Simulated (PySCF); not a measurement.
Geometry (Å), X unknown:
```csv
atom,x,y,z
X1,-0.65,-0.65,0.01
N2,1.37,-0.47,0.03
C3,1.79,0.79,0.00
C4,0.80,1.78,-0.03
N5,-0.46,1.36,-0.04
H6,2.03,-1.23,0.04
H7,2.86,1.03,0.00
H8,1.04,2.85,-0.05
H9,-1.22,2.03,-0.05
O10,-2.59,-0.66,0.04
H11,-2.83,-1.45,-0.46
O12,-0.66,-2.60,0.00
H13,-1.44,-2.83,0.53
```

Total charge 0, multiplicity 2, PBE0-D3(BJ)/def2-SVP geometry.

g tensor, PBE0, dyall-v2z on X and pcH-1 elsewhere, two-component X2C with screened spin–orbit coupling, gas phase (PySCF). g = 1.993, 2.002, 2.011.

Q: What is X, and roughly how large is its isotropic hyperfine coupling?

A: X is silver (Ag); A(iso) of 107Ag at X1 is 14 MHz. The species is Ag(dadH)(OH)2 (SMILES [OH][Ag]1([OH])<-[NH]=CC=[NH]->1).

Time and hardware: the PySCF run behind this (13 atoms in its input) took 12 min (wall time) on one thread of Intel Xeon Platinum 8488C, with a peak memory of 1.7 GiB. The host was shared with other jobs, which can slow a run.
